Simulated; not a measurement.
All-electron atom: Er I in [Xe] 4f12 6s2 (the NIST ground configuration). Method: scalar-relativistic Kohn-Sham, PBE, spin-polarised, spherical densities, finite nucleus; open shells are filled with parallel spins first (spin-orbit coupling, left out, can overturn this in heavy ions); Fermi nuclear charge, rms radius 5.2516 fm; computed with a radial shooting solver on a logarithmic mesh with Libxc functionals.

Unscreened Slater integrals over Kohn-Sham orbitals (eV). They are taken over the spin-up orbitals.

\begin{tabular}{lr}
integral & value \\ \hline
F0(4f,4f) & 31.533 \\
F2(4f,4f) & 14.543 \\
F4(4f,4f) & 9.0453 \\
F6(4f,4f) & 6.4861 \\
F0(4f,6s) & 8.0573 \\
G3(4f,6s) & 0.25435 \\
F0(4f,5p) & 19.716 \\
F2(4f,5p) & 6.6630 \\
G2(4f,5p) & 3.6241 \\
G4(4f,5p) & 2.7362 \\
F0(6s,6s) & 6.1408 \\
F0(6s,5p) & 7.7654 \\
G1(6s,5p) & 0.52413 \\
F0(5p,5p) & 16.453 \\
F2(5p,5p) & 8.7988 \\
\end{tabular}

Derived for the open shells (J is the average intra-shell exchange parameter used in DFT+U). 4f: F4/F2 = 0.622, F6/F2 = 0.446, J = (286 F2 + 195 F4 + 250 F6)/6435 = 1.172 eV.

The run behind this needed 0.65 s of wall time on one thread (processor not recorded).
